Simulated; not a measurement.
Reactions of CH$_{6}$BNSi (`C=NB[SiH3]`).

Program: an electronic-structure code. Geometries: PBE0-D4/def2-TZVP. ΔE: electronic, gas phase. CCSD(T)/CBS is the MP2 limit (def2-TZVPP, def2-QZVPP) plus CCSD(T) − MP2 in def2-TZVPP, frozen cores. This one scheme is used for every species. Elements past krypton have def2 core potentials. For Br, Ge, I, Se outer-core shells are correlated without core-valence functions, which leaves a few kJ/mol of doubt a bond. Scalar relativity is left out up to krypton. One conformer a species, not always the lowest.

```csv
reaction,MP2/CBS(def2) (kJ/mol),CCSD(T)/CBS(def2) (kJ/mol)
`C=NB[SiH3]` + `Cl[B](Cl)[GeH3]` → `[SiH3][GeH2][B](Cl)Cl` + `BN=C`,-35,-31
`C=NB[SiH3]` + `N=C=C(O)F` → `OC(F)=C=N[SiH3]` + `BN=C`,-65,-54
`C=NB[SiH3]` + `O[SiH](O)Br` → `O[SiH](Br)O[SiH3]` + `BN=C`,-117,-111
`C=NB[SiH3]` + HI → `C=NBI` + SiH₄,-85,-72
`C=NB[SiH3]` + `NCN` → `NCN[SiH3]` + `BN=C`,-58,-51
`C=NB[SiH3]` + H₂Se → `C=NB[SeH]` + SiH₄,-75,-64
`C=NB[SiH3]` → `NB1C[SiH2]1`,-41,-27
`C=NB[SiH3]` + `C[SiH2]O` → `C[SiH2]OB[SiH3]` + `C=N`,-2,-6
`C=NB[SiH3]` + `CCl` → `C=NBCCl` + SiH₄,-15,-11
`C=NB[SiH3]` + `C[SiH3]` → `C=NBC[SiH3]` + SiH₄,-19,-13
```

Largest T1 diagnostic: 0.017, for `C=NB[SiH3]`.

Wall-clock times of runs on species here: PBE0-D4/def2-TZVP vibrational analysis (19 runs), 3.6 s to 3.7 min each. They ran on 2 to 4 threads of various AMD EPYC, Arm Neoverse and Intel Xeon processors (where recorded). Some shared hosts; development build.
